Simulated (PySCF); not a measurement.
# Rf(71+): ionisation energy

Rf(71+) [Ar] 3d10 4s2 4p3 [4p1/2^2 4p3/2^1, M_J = 3/2] → Rf(72+) [Ar] 3d10 4s2 4p2 [4p1/2^2, M_J = 0], as a difference of total energies. All numbers are calculated (PySCF 2.14, the two-component X2C-1e Hamiltonian, in an even-tempered Gaussian basis (15 s from 15 bohr⁻², ratio 2.8; 14 p from 19 bohr⁻², ratio 2.8; 8 d from 34 bohr⁻², ratio 2.8; 4 f from 79 bohr⁻², ratio 3)). Correlated levels: [Ne] frozen; the 60 highest virtual spinors dropped. "Screened" scales the spin-orbit matrix elements by Boettger's factors to mimic the two-electron term; Breit and QED terms are absent.

```json
{"method": "GHF (spin-free)", "ionisation energy (eV)": "5549.9"}
{"method": "GMP2 (spin-free)", "ionisation energy (eV)": "5550.9"}
{"method": "GHF (screened spin-orbit)", "ionisation energy (eV)": "5381.5"}
{"method": "GMP2 (screened spin-orbit)", "ionisation energy (eV)": "5382.4"}
```

Breit and QED terms and the two-electron picture change are absent.

The spin-free rows relax to the high-spin LS determinant and lack the spin-orbit shift.

The labels give the starting determinants; with spin-orbit coupling the two ends relaxed to ⟨J²⟩ = 3.75, ⟨L²⟩ = 2.86, ⟨S²⟩ = 1.67 and ⟨J²⟩ = 0.00, ⟨L²⟩ = 1.52, ⟨S²⟩ = 1.52.

For comparison: 5390 ± 60 eV (theoretical estimate listed by NIST; NIST Atomic Spectra Database, ionization energies).
